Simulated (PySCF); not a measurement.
**Sm(NC)2 at several levels of theory**

Computed with PySCF 2.14.0 (density fitting, no spin-orbit coupling) at the geometry relaxed with PBE0:

```xyz
5
Sm(NC)2 (singlet in the valence; each metal's 4f electrons, 6 of them, lie in its core potential, out of spins and levels)
Sm    0.0000    0.0000    0.3914
N     2.2822    0.0000    1.3045
C     2.8047    0.0000    0.2466
N    -2.2822    0.0000    1.3045
C    -2.8047    0.0000    0.2466
```

```csv
level,basis,state,HOMO (eV),gap (eV),charge on Sm1 (e),population of f-type functions on Sm1 (polarisation alone where 4f lies in the core),dipole about the centre of mass (D),largest force component (eV/Å)
PBE0,"Sm lcecp-0-SVP with ECP52, N def2-SVP, C def2-SVP",singlet,–,–,0.96,0.02,2.22,0.02
CAM-B3LYP,the same,singlet,–,–,0.92,0.02,2.25,0.52
PBE0,"Sm lcecp-0-TZVP with ECP52, N def2-TZVP, C def2-TZVP",singlet,–,–,1.22,0.03,2.23,0.73
```

In the lcecp rows the 4f levels are missing from HOMO and gap, and the state counts the valence alone.

Charges are Mulliken's, which hang on the basis. The relaxation used the grid (50, 194), these runs (75, 302) or, all-electron (x2c bases, spin-free X2C Hamiltonian), (99, 590).

Q: What does M06-L with Sm lcecp-0-SVP with ECP52, N def2-SVP, C def2-SVP give here?

A: state singlet, charge on Sm1 (e) 1.07, population of f-type functions on Sm1 (polarisation alone where 4f lies in the core) 0.02, dipole about the centre of mass (D) 2.17, largest force component (eV/Å) 0.47. Time: 4.9 s on 2 threads of Arm Neoverse V2, on a shared host, from an already converged density.

An lcecp potential fixes the number of 4f electrons, so in runs with it no electron can move into or out of that shell.
